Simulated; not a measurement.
Reactions of F2H4SiSn (`[F][SnH]([F])[SiH3]`).

Isolated molecules relaxed with PBE0-D4/def2-TZVP; ΔE leaves out vibrations. CCSD(T)/CBS is the MP2 limit (def2-TZVPP, def2-QZVPP) plus CCSD(T) − MP2 in def2-TZVPP, frozen cores. This one scheme is used for every species, atoms too. No spin–orbit coupling; open shells (•) take unrestricted orbitals. Elements past krypton have def2 core potentials. Bonds to In, Sn, Te are less sure, by a few kJ/mol each and by 10 to 20 or more in all where they break to atoms, as the def2 sets lack core-valence functions. One conformer a species, not always the lowest.

| reaction | MP2/CBS(def2) (kJ/mol) |
| --- | --- |
| `[F][SnH]([F])[SiH3]` + `N=C=O` → `O=C=[N][SnH]([F])[F]` + SiH₄ | -16 |
| `[F][SnH]([F])[SiH3]` + `CBN[SiH3]` → `CBN([SiH3])[SiH3]` + `[F][SnH2][F]` | -6 |
| `[F][SnH]([F])[SiH3]` + `OC[TeH]` → `[SiH3]OC[TeH]` + `[F][SnH2][F]` | -53 |
| `[F][SnH]([F])[SiH3]` + `B1C[SiH2]1` → `[SiH3]B1C[SiH2]1` + `[F][SnH2][F]` | 34 |
| `[F][SnH]([F])[SiH3]` → H• + `[F][Sn]([F])[SiH3]`• | 305 |
| `[F][SnH]([F])[SiH3]` + `[NH2][In]([OH])[SH]` → `[NH2][In]([SH])[O][SiH3]` + `[F][SnH2][F]` | -74 |
| `[F][SnH]([F])[SiH3]` + `N[SiH](F)[Si](N)(Cl)Cl` → `[F][Sn]([F])([F])[SiH3]` + `N[SiH2][Si](N)(Cl)Cl` | 87 |
| `[F][SnH]([F])[SiH3]` + CH₃SH → `C[S][SnH]([F])[F]` + SiH₄ | -41 |
| `[F][SnH]([F])[SiH3]` + `C=C(Cl)OCC` → `C[CH2][SnH]([F])[F]` + `C=C(Cl)O[SiH3]` | -131 |
| `[F][SnH]([F])[SiH3]` + `CC(C)O[SiH3]` → `[F][SnH]([F])[O][SiH3]` + `CC(C)[SiH3]` | -75 |

Give the CCSD(T)/CBS values in the same order. (Estimate.)

The calculation gave: -13, -3, -49, 32, 315, -72, 88, -36, -120, -66 kJ/mol.

Largest T1 diagnostic: 0.018, for `[F][Sn]([F])[SiH3]`•.

Wall-clock times of runs on species here (4 to 15 atoms): PBE0-D4/def2-TZVPP single point (25 runs), 0.35 to 15 s each on 2 to 4 threads, plus one NVIDIA H100 GPU for 4 of the runs; PBE0-D4/def2-TZVP vibrational analysis (19 runs), 7.5 s to 5.1 min each on 2 to 4 threads, plus one NVIDIA H100 GPU for 3 of the runs. They ran on various AMD EPYC, Arm Neoverse and Intel Xeon processors (where recorded). Some hosts and some GPUs were shared, and the program was a development build.
